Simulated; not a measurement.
The numbers below are computed, except where a source is named.
Species: Hg62+. Configuration: [He] 2s2 2p5.5 3s2 3p6 4f0.5 (fractional occupations, a model configuration).

Level of theory: Dirac Kohn-Sham, AM05, spin-unpolarised, spherical densities, finite nucleus; open shells fill j = l - 1/2 first; Fermi nuclear charge, rms radius 5.4648 fm (a radial shooting solver on a logarithmic mesh with Libxc functionals).

Energy parts (eV):
total: -413707.40
kinetic: 492538.04
electron-nucleus: -944496.33
Hartree: 43237.00
exchange-correlation: -4986.10

Orbitals (lengths in bohr, moments of r in powers of bohr):
| orbital | occ. | eigenvalue (eV) | <1/r> | <r^4> | <r^2> | small-component weight |
|---|---|---|---|---|---|---|
| 1s1/2 | 2 | -87972.17 | 97.45 | 3.999e-07 | 0.0003812 | 9.25e-02 |
| 2s1/2 | 2 | -19527.06 | 24.27 | 0.00005500 | 0.005619 | 2.17e-02 |
| 2p1/2 | 2 | -19002.28 | 24.18 | 0.00003233 | 0.003957 | 2.17e-02 |
| 2p3/2 | 3.5 | -17014.59 | 19.62 | 0.00005001 | 0.005082 | 1.93e-02 |
| 3s1/2 | 2 | -7636.131 | 9.596 | 0.001555 | 0.03244 | 8.33e-03 |
| 3p1/2 | 2 | -7434.609 | 9.519 | 0.001294 | 0.02895 | 8.26e-03 |
| 3p3/2 | 4 | -6915.132 | 8.278 | 0.001723 | 0.03367 | 7.62e-03 |
| 3d3/2 | 0 | -6640.259 | 8.157 | 0.001006 | 0.02455 | 7.43e-03 |
| 3d5/2 | 0 | -6519.682 | 7.874 | 0.001098 | 0.02579 | 7.27e-03 |
| 4s1/2 | 0 | -3993.861 | 4.966 | 0.01801 | 0.1143 | 4.22e-03 |
| 4p1/2 | 0 | -3905.823 | 4.924 | 0.01676 | 0.1093 | 4.17e-03 |
| 4p3/2 | 0 | -3706.103 | 4.444 | 0.02069 | 0.1218 | 3.94e-03 |
| 4f5/2 | 0.5 | -3434.994 | 4.177 | 0.01014 | 0.08236 | 3.62e-03 |
| 4f7/2 | 0 | -3416.223 | 4.131 | 0.01045 | 0.08374 | 3.60e-03 |
| 5f5/2 | 0 | -2177.935 | 2.630 | 0.09994 | 0.2669 | 2.24e-03 |
| 5f7/2 | 0 | -2168.435 | 2.607 | 0.1020 | 0.2699 | 2.23e-03 |

The highest occupied level is 4f5/2 at -3435.0 eV. The configuration is held as typed, so some empty levels lie below it. Summed over all electrons, <r^2> = 0.3364 bohr^2, which gives a Langevin (diamagnetic) susceptibility term of -0.266 x 10^-6 cm^3/mol.

Run on one thread of a shared host, so times are rough (Intel(R) Xeon(R) 6975P-C): 0.06 s of CPU time, 0.06 s wall, 13 iterations on 2189 mesh points.
